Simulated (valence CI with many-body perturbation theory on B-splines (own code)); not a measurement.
Og XXXVI: calculated level list

Computed by valence CI with perturbative core correlation (CI+MBPT): five valence electrons over a frozen Dirac-Fock core [Xe] 4f14 5d10, radial functions for each j: 7 s, 7 p, 7 d, 7 f, 4 g, 2 h, with the one-electron correlation potential Σ1 (screened to all orders), the two-electron term Σ2, the three-electron term Σ3, Breit, model QED; selected single and double excitations, second order for the rest, scaled by the run's own slope (own B-spline code, finite nucleus).

No measured spectrum was set against this ion. As an estimate, large intervals hold to a few tenths of a per cent, small ones and those within an open d or f shell to about a per cent. Among the levels kept, up to 770 cm⁻¹ of a level comes from second order outside the variational space, and about a tenth of that is noise between levels of different J, which matters for small intervals. The start configuration was taken from a lighter ion of the sequence.

Levels 181 to 214 of 214, with energies above the lowest level, (5f5/2^5) J=5/2. "Leading %" is the weight of the configuration and term that name the level; weights of strongly mixed levels are sums over their largest components and can fall short. In the jj column 3d3/2^4 stands for four electrons in 3d with j = 3/2. Lifetimes count E1, E2, E3, M1 and M2 decay at the calculated energies, and are blank where another channel may lead or the interval is too uncertain; long ones can be off by a factor of two.

```tsv
No.	Configuration	Term	J	E (cm⁻¹)	Leading %	Second component	Lifetime	Leading jj
181	5f⁴6s	⁴I	13/2	351300	45	24 % 5f⁴6s ⁴H	4.80 μs	5f5/2^2 5f7/2^2 6s (97 %)
182	5f⁵	²M°	17/2	351830	51	42 % 5f⁵ ⁴K°	28.8 μs	5f5/2^2 5f7/2^3 (96 %)
183	5f⁵	²H°	9/2	352290	46	20 % 5f⁵ ⁴G°	24.4 μs	5f5/2^2 5f7/2^3 (87 %)
184	5f⁴6s	⁴F	3/2	352400	36	28 % 5f⁴6s ⁴P	963 ns	5f5/2^2 5f7/2^2 6s (98 %)
185	5f⁵	²P°	1/2	354570	53	28 % 5f⁵ ⁴P°	28.5 μs	5f5/2^2 5f7/2^3 (96 %)
186	5f⁴6s	²L	15/2	354680	48	24 % 5f⁴6s ⁴L	1.90 μs	5f5/2^2 5f7/2^2 6s (95 %)
187	5f⁵	²F°	5/2	356190	45	13 % 5f⁵ ⁴F°	11.6 μs	5f5/2^2 5f7/2^3 (65 %)
188	5f⁵	²I°	13/2	356470	47	34 % 5f⁵ ²K°	30.1 μs	5f5/2^2 5f7/2^3 (94 %)
189	5f⁴6s	²G	9/2	356770	22	14 % 5f⁴6s ²H	966 ns	5f5/2^2 5f7/2^2 6s (86 %)
190	5f⁴6s	⁴S	3/2	357640	37	29 % 5f⁴6s ⁴F	632 ns	5f5/2^2 5f7/2^2 6s (96 %)
191	5f⁴6s	²L	17/2	358070	35	31 % 5f⁴6s ²M	8.86 μs	5f5/2^2 5f7/2^2 6s (96 %)
192	5f⁴6s	⁴F	5/2	359950	28	24 % 5f⁴6s ⁴G	804 ns	5f5/2^2 5f7/2^2 6s (97 %)
193	5f⁴6s	⁴I	9/2	360240	26	18 % 5f⁴6s ⁴H	1.93 μs	5f5/2^2 5f7/2^2 6s (97 %)
194	5f⁴6s	²P	1/2	360540	55	20 % 5f⁴6s ⁴P	495 ns	5f5/2^2 5f7/2^2 6s (95 %)
195	5f⁴6s	²F	7/2	360730	26	20 % 5f⁴6s ⁴F	871 ns	5f5/2^2 5f7/2^2 6s (93 %)
196	5f⁴6s	²I	11/2	360880	26	16 % 5f⁴6s ⁴K	2.47 μs	5f5/2^2 5f7/2^2 6s (89 %)
197	5f⁴6s	²I	13/2	360970	25	22 % 5f⁴6s ⁴H	1.10 μs	5f5/2^2 5f7/2^2 6s (89 %)
198	5f⁵	²F°	5/2	361240	40	11 % 5f⁵ ⁴D°	4.28 μs	5f5/2^2 5f7/2^3 (44 %)
199	5f⁵	⁴F°	3/2	361310	46	31 % 5f⁵ ⁴D°	3.54 μs	5f5/2^2 5f7/2^3 (92 %)
200	5f⁴6s	⁴I	15/2	361570	36	24 % 5f⁴6s ²L	1.81 μs	5f5/2^2 5f7/2^2 6s (98 %)
201	5f⁵	²M°	19/2	361630	94	4 % 5f⁵ ²N°	126 μs	5f5/2^2 5f7/2^3 (98 %)
202	5f⁵	²K°	15/2	362070	72	20 % 5f⁵ ⁴K°	11.0 μs	5f5/2^2 5f7/2^3 (92 %)
203	5f⁵	⁴F°	9/2	363210	33	23 % 5f⁵ ⁴H°	5.48 μs	5f5/2^2 5f7/2^3 (90 %)
204	5f⁵	²H°	11/2	363270	28	23 % 5f⁵ ²I°	8.24 μs	5f5/2^2 5f7/2^3 (87 %)
205	5f⁴6s	²D	5/2	365260	24	18 % 5f⁴6s ⁴F	1.05 μs	5f5/2^2 5f7/2^2 6s (95 %)
206	5f⁴6s	⁴G	7/2	366360	27	14 % 5f⁴6s ⁴D	676 ns	5f5/2^2 5f7/2^2 6s (94 %)
207	5f⁴6s	⁴H	9/2	366490	26	26 % 5f⁴6s ⁴F	2.55 μs	5f5/2^2 5f7/2^2 6s (96 %)
208	5f⁴6s	²K	13/2	366600	30	17 % 5f⁴6s ⁴K	1.29 μs	5f5/2^2 5f7/2^2 6s (97 %)
209	5f⁵	²H°	9/2	367690	33	29 % 5f⁵ ⁴F°	14.5 μs	5f5/2^2 5f7/2^3 (82 %)
210	5f⁴6s	²N	21/2	368280	51	49 % 5f⁴6s ⁴M	3.14 μs	5f5/2^2 5f7/2^2 6s (95 %)
211	5f⁵	⁴H°	11/2	368320	28	24 % 5f⁵ ²H°	16.6 μs	5f5/2^2 5f7/2^3 (74 %)
212	5f⁴6s	²I	11/2	368800	34	19 % 5f⁴6s ⁴I	1.37 μs	5f5/2^2 5f7/2^2 6s (91 %)
213	5f⁵	²P°	1/2	371050	47	40 % 5f⁵ ⁴D°	11.7 μs	5f5/2^2 5f7/2^3 (83 %)
214	5f⁴6s	⁶D	7/2	371120	24	20 % 5f⁴6s ⁴F	1.80 μs	5f5/2^2 5f7/2^2 6s (91 %)
```

Where two levels of one J and parity lie close, their mixing, g and order are uncertain.

Timing: the calculation behind this took 21 min on one thread of Intel Xeon at 2.3 GHz. The host was shared with other jobs, which can slow a run.
